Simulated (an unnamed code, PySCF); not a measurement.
Dimer: GeH4O2 (SMILES [OH][GeH2][OH]) (first 7 atoms) with CH4 (SMILES C); geometry from B3LYP-D3(BJ)/def2-TZVP.
(charge 0, multiplicity 1):
```tsv
atom	x (Å)	y (Å)	z (Å)
O	1.0036	-0.9543	-0.0097
Ge	-0.4769	0.0225	-0.2424
O	-0.3037	1.5951	0.5834
H	1.7881	-0.5392	-0.3830
H	-0.6777	0.4025	-1.7147
H	-1.5773	-0.8407	0.3862
H	-0.1994	1.5004	1.5363
C	0.3812	-0.1175	3.5292
H	0.5535	-0.6589	4.4581
H	0.8506	0.8642	3.6014
H	0.8138	-0.6714	2.6972
H	-0.6936	-0.0060	3.3823
```

Quantity: the interaction energy.

Counterpoise-corrected where a basis set is named; no monomer relaxation.

Cores are frozen in the correlated methods. Filled d and f shells under p-block atoms count as core. CBS: X⁻³ extrapolation of the correlation energy, Hartree–Fock from the larger set.

Run with the unnamed code (Gaussian basis) for Hartree–Fock, density functionals and correlated methods; PySCF for the dispersion terms.

Costs are ratios of core time to PBE/def2-TZVPPD (roughly 24 s), for whole runs (searches for the state included, and forces where a run took them) on one shared machine, so rough; each difference counts from -7.5 kJ/mol (MP2/CBS(aug-cc-pVDZ, aug-cc-pVTZ) + ΔCCSD(T)/aug-cc-pVDZ, a level with limits of its own).

```tsv
level	basis functions	cost
revPBE-D3(BJ)/def2-TZVPPD	307	×0.9
PBE/def2-TZVPPD	307	×1
PBE-D3(BJ)/def2-TZVPPD	307	×1
BLYP/def2-TZVPPD	307	×1
PBE0/def2-TZVPPD	307	×1
PBE0-D3(BJ)/def2-TZVPPD	307	×1
BHLYP/def2-TZVPPD	307	×1
CAM-B3LYP/def2-TZVPPD	307	×2
CAM-B3LYP-D3(BJ)/def2-TZVPPD	307	×2
B2PLYP/def2-TZVPPD	307	×3
B2PLYP-D3(BJ)/def2-TZVPPD	307	×3
CCSD(T)/aug-cc-pVDZ	177	×6
```

Each difference (kJ/mol): revPBE-D3(BJ)/def2-TZVPPD -0.2; PBE/def2-TZVPPD 4.3; PBE-D3(BJ)/def2-TZVPPD -1.1; BLYP/def2-TZVPPD 10.6; PBE0/def2-TZVPPD 4.3; PBE0-D3(BJ)/def2-TZVPPD -0.9; BHLYP/def2-TZVPPD 5.7; CAM-B3LYP/def2-TZVPPD 4.7; CAM-B3LYP-D3(BJ)/def2-TZVPPD -0.5; B2PLYP/def2-TZVPPD 5.1; B2PLYP-D3(BJ)/def2-TZVPPD 0.8; CCSD(T)/aug-cc-pVDZ 2.2.

The unnamed code is a quantum-chemistry and plane-wave program.
